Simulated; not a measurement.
Reactions of CH6BFOSi (`CB(F)[SiH2]O`).

Program: an electronic-structure code. Geometries: PBE0-D4/def2-TZVP. ΔE: electronic, gas phase. CCSD(T)/CBS is the MP2 limit (def2-TZVPP, def2-QZVPP) plus CCSD(T) − MP2 in def2-TZVPP, frozen cores. This one scheme is used for every species, atoms too. DFT in def2-TZVPP. No spin–orbit coupling; open shells (•) take unrestricted orbitals. Spin–orbit coupling would lower the free atoms: a little for B, C, F, O, Si. Elements past krypton have def2 core potentials. For Sn outer-core shells are correlated without core-valence functions, so the limit isn't a true one: a few kJ/mol of doubt a bond, and 10 to 20 or more in all where bonds break to atoms. One conformer a species, not always the lowest.

```csv
reaction,CCSD(T)/CBS(def2) (kcal/mol)
`CB(F)[SiH2]O` → `OC([SiH3])BF`,?
`CB(F)[SiH2]O` + `N[Si](O)(F)F` → `O[SiH2]N[Si](O)(F)F` + `CBF`,-26.7
`CB(F)[SiH2]O` + HCl → `O[SiH2]B(F)Cl` + CH₄,-23.7
`CB(F)[SiH2]O` → B• + C• + F• + 6 H• + O• + Si•,993.0
`CB(F)[SiH2]O` + ethanol → `CCOB(C)F` + silanol,-44.4
`CB(F)[SiH2]O` → `FBOC[SiH3]`,6.5
`CB(F)[SiH2]O` → `CBF` + `O[SiH]`,?
`CB(F)[SiH2]O` + `[SiH3][SnH3]` → `O[SiH2][SnH2][SiH3]` + `CBF`,?
`CB(F)[SiH2]O` + `C#C[SiH3]` → `C#C[SiH2]B(C)F` + silanol,-2.1
`CB(F)[SiH2]O` → `CB(O)F` + `[SiH2]`,33.2
```

Problem. Fill in the missing values. (An estimate is asked.)

Solution. The calculation gave: `CB(F)[SiH2]O` → `OC([SiH3])BF`: +40.5 kcal/mol; `CB(F)[SiH2]O` → `CBF` + `O[SiH]`: +35.5 kcal/mol; `CB(F)[SiH2]O` + `[SiH3][SnH3]` → `O[SiH2][SnH2][SiH3]` + `CBF`: -14.1 kcal/mol.

Largest T1 diagnostic: 0.016, for `O[SiH]`.

Wall-clock times of runs on species here (2 to 14 atoms): PBE0-D4/def2-TZVPP single point (19 runs), 0.2 to 4.3 s each on 2 to 4 threads, plus one NVIDIA H100 GPU for 2 of the runs; PBE0-D4/def2-TZVP vibrational analysis (12 runs), 0.9 s to 2.8 min each on 2 to 4 threads. They ran on various AMD EPYC, Arm Neoverse and Intel Xeon processors (where recorded). Some hosts and some GPUs were shared, so the times are rough. The program was a development build.
